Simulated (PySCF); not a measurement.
One ligand changed at a time: L-Au-X. Isolated molecules, 0 K electronic values unless said otherwise. One relaxed conformer stands for each flexible species; it need not be the lowest. Multiplicities are imposed; where one is given, others were not computed.

Calculation: PBE-D3(BJ)/def2-TZVP // PBE-D3(BJ)/def2-SVP in PySCF. All candidates: neutral, multiplicity 1. 

```yaml
HOMO: -7.77 eV
LUMO: -3.95 eV
HOMO–LUMO gap: 3.81 eV
```

**Question.** Identify which member has these values.
A. [Au(H2O)(CN)]
B. [Au(CO)(CN)]
C. [Au(CO)(H)]
D. [Au(H2O)(OH)]

**Answer.** B, [Au(CO)(CN)]. The others give [Au(H2O)(CN)]: -6.80 eV, -2.60 eV, 4.20 eV; [Au(H2O)(OH)]: -5.06 eV, -2.20 eV, 2.87 eV; [Au(CO)(H)]: -6.82 eV, -3.19 eV, 3.63 eV
